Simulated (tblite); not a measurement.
Species: C6H12O3Si.
Structure used (GFN2-xTB), in Å, numbered top down from 1:
```
atom  x, y, z in Å
C1    -1.737    1.155    1.075
Si2   -1.173   -0.174   -0.159
C3    -2.620   -1.162   -0.890
C4     0.255   -1.263    0.502
C5     1.459   -0.503   -0.028
O6     1.727    0.563    0.901
C7     2.936    1.082    0.894
O8     3.856    0.764    0.198
C9     1.071    0.092   -1.387
O10   -0.271    0.485   -1.372
H11   -2.407    0.740    1.821
H12   -2.270    1.950    0.562
H13   -0.893    1.601    1.592
H14   -2.287   -1.951   -1.558
H15   -3.271   -0.506   -1.457
H16   -3.216   -1.615   -0.107
H17    0.321   -1.355    1.581
H18    0.244   -2.264    0.078
H19    2.370   -1.105   -0.124
H20    2.987    1.874    1.662
H21    1.218   -0.660   -2.169
H22    1.689    0.964   -1.617
```

Level: GFN2-xTB in tblite, geometry and Hessian alike; calculated harmonic values, unscaled, isolated species. Errors from tens to a few hundred cm⁻¹ against measured bands are possible. One conformer, not necessarily the lowest.

Harmonic wavenumbers (cm⁻¹): 39.3, 48.1, 86.7, 101.0, 107.2, 125.6, 161.1, 187.7, 205.4, 228.3, 282.2, 325.7, 426.2, 463.5, 646.3, 681.7, 729.0, 735.2, 760.9, 769.8, 777.8, 787.3, 837.0, 859.8, 877.8, 894.0, 939.5, 949.8, 986.2, 1058.1, 1108.9, 1145.4, 1173.4, 1195.7, 1219.6, 1266.0, 1303.1, 1315.4, 1358.5, 1367.2, 1373.2, 1458.5, 1471.4, 1473.3, 1476.0, 1477.1, 1484.0, 1784.9, 2813.7, 2919.5, 2926.8, 2960.5, 3016.1, 3040.6, 3044.0, 3045.8, 3047.3, 3056.6, 3060.0, 3065.7.

A = 2447, B = 693.8, C = 644.1 MHz; mass 160.056 u (most abundant isotopes); point group C1, symmetry number 1.

Question: Zero-point energy?

Answer: Half the sum of the wavenumbers: 38263 cm⁻¹ = 457.73 kJ/mol.

Question: Entropy at 350 K, 1 bar (ideal gas, RRHO, classical rotation)?

Answer: Translation 175.49, rotation 127.79, vibration 196.87: S = 500.2 J/(mol K).

Question: And Cp and H(350 K) − H(0)?

Answer: Cp = 215.72 J/(mol K), of which vibrations give 182.46 (their classical limit is 60 R = 498.9); H(350 K) − H(0) = 45.75 kJ/mol without the zero-point energy, 34.11 from vibrations.

Question: Blend soft modes into free rotors: weight 1/[1 + (100 cm⁻¹/ν̃)⁴] for the oscillator and the rest for a rotor with moment μB/(μ + B), μ = h/(8π²ν), B = 10⁻⁴⁴ kg m². What vibrational entropy results?

Answer: 178.23 J/(mol K) in place of 196.87, which changes −T·S at 350 K by +6.52 kJ/mol.

Question: What must be added to the electronic energy to get the Gibbs energy at 350 K and 1 bar?

Answer: ZPE + [H(350 K) − H(0)] − T·S = 457.73 + 45.75 − 175.05 = 328.43 kJ/mol.

Question: How do the functions run with temperature in this model?

Answer: 
```
 T (K)  S (J/(mol K))  Cp (J/(mol K))  H − H(0) (kJ/mol)  G − H(0) (kJ/mol)  ln q(vib)
    50          260.6            68.7               2.39             -10.64       0.91
   100          318.9           100.4               6.68             -25.21       2.85
298.15          467.6           190.4              35.22            -104.20      10.20
373.15          514.3           226.6              50.87            -141.04      12.73
   500          588.3           279.9              83.13            -211.04      16.86
   750          717.0           353.8             163.05            -374.66      24.56
  1000          825.8           402.0             257.93            -567.87      31.62
```

q(vib) and H(0) count from the zero-point level.

Hindered rotation and anharmonicity are outside this model. Other conformers, if any are populated, would add a mixing term that is left out. The structure is chiral; the term R ln 2 for an equal mix with its mirror image is left out.

The run took 1.9 s on Arm Neoverse N1, one thread, no GPU, shared host with 64 logical CPUs at a one-minute load of 61. The figure is for the frequency step alone.
